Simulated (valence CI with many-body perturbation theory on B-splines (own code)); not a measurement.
Forbidden lines of Ds39+

Calculated by valence CI with perturbative core correlation (CI+MBPT): three valence electrons over a frozen Dirac-Fock core [Xe] 4f14, a basis of 7 s, 7 p, 8 d, 6 f, 4 g, 1 h functions for each j, with the one-electron correlation potential Σ1 (screened to all orders), the two-electron term Σ2, the three-electron term Σ3, Breit, model QED; selected single and double excitations, second order for the rest, scaled by the run's own slope (own B-spline code, finite nucleus).

The last digits are not significant, and no measured levels were compared; by estimate large intervals hold to a few tenths of a per cent, small ones and those within an open d or f shell to about a per cent. The list stops below the first excitations out of the core.

Lines 1 to 50 of 51 in falling wavelength, among levels below 126.80 eV, chosen from the decays that carry over 1 % of a level's rate. Wavelengths and rates use the calculated energies. Electric multipoles are in the length gauge, E1 and E2 with the static RPA response of the core. Weak lines are less certain than strong ones. Lines between different terms over intervals too small for the method are left out, as are lines whose strength nearly cancels. The highest levels of a list are the least certain.

Levels are named by their leading jj configuration (3d3/2^4 stands for four electrons in 3d with j = 3/2), which in mixed levels can hold well under half, so a name can repeat and another be missing. Letters in brackets count levels of one name in rising energy.

```tsv
λ vac (nm)	Upper	Lower	Type	A (s⁻¹)	Branch %
364.7	(5d3/2^2 5d5/2) J=9/2	(5d3/2^2 5d5/2) J=5/2 [a]	E2	1.12e-04	100.0
359.4	(5d3/2^2 5d5/2) J=7/2	(5d3/2^2 5d5/2) J=5/2 [a]	M1	2.18e+02	15.4
135.1	(5d3/2^2 5d5/2) J=5/2 [b]	(5d3/2^2 5d5/2) J=3/2	M1	7.97e+02	2.4
43.60	(5d5/2^3) J=3/2	(5d3/2 5d5/2^2) J=3/2 [b]	M1	2.71e+04	3.1
43.59	(5d3/2 5d5/2^2) J=3/2 [a]	(5d3/2^2 5d5/2) J=5/2 [b]	M1	2.33e+04	2.8
42.05	(5d3/2 5d5/2^2) J=5/2 [a]	(5d3/2^2 5d5/2) J=5/2 [b]	M1	1.16e+05	24.3
39.21	(5d5/2^3) J=5/2	(5d3/2 5d5/2^2) J=3/2 [b]	M1	6.25e+04	6.3
37.91	(5d3/2 5d5/2^2) J=7/2 [b]	(5d3/2^2 5d5/2) J=5/2 [b]	M1	3.74e+04	17.3
37.89	(5d3/2 5d5/2^2) J=5/2 [b]	(5d3/2^2 5d5/2) J=5/2 [b]	M1	1.31e+05	47.8
37.69	(5d3/2 5d5/2^2) J=7/2 [a]	(5d3/2^2 5d5/2) J=7/2	M1	1.41e+05	18.9
37.20	(5d5/2^3) J=9/2	(5d3/2 5d5/2^2) J=11/2	M1	3.12e+04	3.7
36.96	(5d3/2^2 5d5/2) J=5/2 [a]	(5d3/2^3) J=3/2	M1	4.35e+05	100.0
35.79	(5d3/2 5d5/2^2) J=9/2	(5d3/2^2 5d5/2) J=7/2	M1	1.60e+05	36.3
35.74	(5d3/2 5d5/2^2) J=9/2	(5d3/2^2 5d5/2) J=9/2	M1	2.79e+05	63.3
35.72	(5d5/2^3) J=3/2	(5d3/2 5d5/2^2) J=5/2 [b]	M1	3.29e+04	3.7
35.24	(5d3/2^2 5d5/2) J=3/2	(5d3/2^3) J=3/2	M1	3.37e+05	99.8
34.58	(5d3/2 5d5/2^2) J=3/2 [a]	(5d3/2^2 5d5/2) J=1/2	M1	8.70e+04	10.6
34.13	(5d5/2^3) J=9/2	(5d3/2 5d5/2^2) J=9/2	M1	3.35e+05	39.4
34.11	(5d3/2 5d5/2^2) J=7/2 [a]	(5d3/2^2 5d5/2) J=5/2 [a]	M1	6.03e+05	80.7
33.69	(5d3/2 5d5/2^2) J=1/2	(5d3/2^2 5d5/2) J=1/2	M1	5.17e+05	92.9
33.65	(5d3/2 5d5/2^2) J=5/2 [a]	(5d3/2^2 5d5/2) J=7/2	M1	1.55e+04	3.3
33.56	(5d3/2^2 5d5/2) J=1/2	(5d3/2^3) J=3/2	M1	1.25e+05	97.5
33.56	(5d3/2^2 5d5/2) J=1/2	(5d3/2^3) J=3/2	E2	3.21e+03	2.5
33.51	(5d3/2^2 5d5/2) J=7/2	(5d3/2^3) J=3/2	E2	1.20e+03	84.6
32.96	(5d3/2 5d5/2^2) J=3/2 [a]	(5d3/2^2 5d5/2) J=3/2	M1	4.97e+05	60.6
32.90	(5d3/2 5d5/2^2) J=11/2	(5d3/2^2 5d5/2) J=9/2	M1	1.69e+05	99.3
32.72	(5d5/2^3) J=5/2	(5d3/2 5d5/2^2) J=5/2 [b]	M1	1.41e+05	14.2
32.71	(5d5/2^3) J=5/2	(5d3/2 5d5/2^2) J=7/2 [b]	M1	9.13e+04	9.2
32.67	(5d5/2^3) J=3/2	(5d3/2 5d5/2^2) J=5/2 [a]	M1	2.75e+05	31.2
32.58	(5d5/2^3) J=3/2	(5d3/2 5d5/2^2) J=1/2	M1	2.15e+05	24.4
32.57	(5d5/2^3) J=9/2	(5d3/2 5d5/2^2) J=7/2 [a]	M1	4.72e+05	55.6
32.15	(5d3/2 5d5/2^2) J=1/2	(5d3/2^2 5d5/2) J=3/2	M1	3.40e+04	6.1
32.07	(5d3/2 5d5/2^2) J=5/2 [a]	(5d3/2^2 5d5/2) J=3/2	M1	2.93e+05	61.8
31.80	(5d5/2^3) J=3/2	(5d3/2 5d5/2^2) J=3/2 [a]	M1	3.23e+05	36.7
31.79	(5d3/2 5d5/2^2) J=3/2 [b]	(5d3/2^2 5d5/2) J=5/2 [b]	M1	2.59e+05	68.5
31.59	(5d3/2 5d5/2^2) J=3/2 [a]	(5d3/2^2 5d5/2) J=5/2 [a]	M1	2.10e+05	25.6
30.94	(5d3/2 5d5/2^2) J=7/2 [b]	(5d3/2^2 5d5/2) J=7/2	M1	9.24e+04	42.7
30.93	(5d3/2 5d5/2^2) J=5/2 [b]	(5d3/2^2 5d5/2) J=7/2	M1	1.27e+05	46.5
30.91	(5d3/2 5d5/2^2) J=7/2 [b]	(5d3/2^2 5d5/2) J=9/2	M1	7.02e+04	32.4
30.77	(5d3/2 5d5/2^2) J=5/2 [a]	(5d3/2^2 5d5/2) J=5/2 [a]	M1	4.73e+04	10.0
30.15	(5d5/2^3) J=5/2	(5d3/2 5d5/2^2) J=5/2 [a]	M1	2.60e+05	26.1
29.40	(5d5/2^3) J=5/2	(5d3/2 5d5/2^2) J=3/2 [a]	M1	2.83e+05	28.4
28.49	(5d3/2 5d5/2^2) J=7/2 [b]	(5d3/2^2 5d5/2) J=5/2 [a]	M1	1.17e+04	5.4
28.48	(5d3/2 5d5/2^2) J=5/2 [b]	(5d3/2^2 5d5/2) J=5/2 [a]	M1	1.16e+04	4.2
27.95	(5d3/2^2 5d5/2) J=5/2 [b]	(5d3/2^3) J=3/2	M1	3.07e+04	91.3
27.95	(5d3/2^2 5d5/2) J=5/2 [b]	(5d3/2^3) J=3/2	E2	1.57e+03	4.7
27.50	(5d5/2^3) J=5/2	(5d3/2 5d5/2^2) J=7/2 [a]	M1	1.48e+05	14.8
26.74	(5d3/2 5d5/2^2) J=3/2 [b]	(5d3/2^2 5d5/2) J=7/2	E2	4.31e+03	1.1
26.71	(5d3/2 5d5/2^2) J=3/2 [b]	(5d3/2^2 5d5/2) J=1/2	M1	5.74e+03	1.5
25.74	(5d3/2 5d5/2^2) J=3/2 [b]	(5d3/2^2 5d5/2) J=3/2	M1	3.65e+04	9.6
```

Run time: the calculation behind this took 50 s of wall time on one thread of Intel Xeon at 2.3 GHz. The host was shared with other jobs.
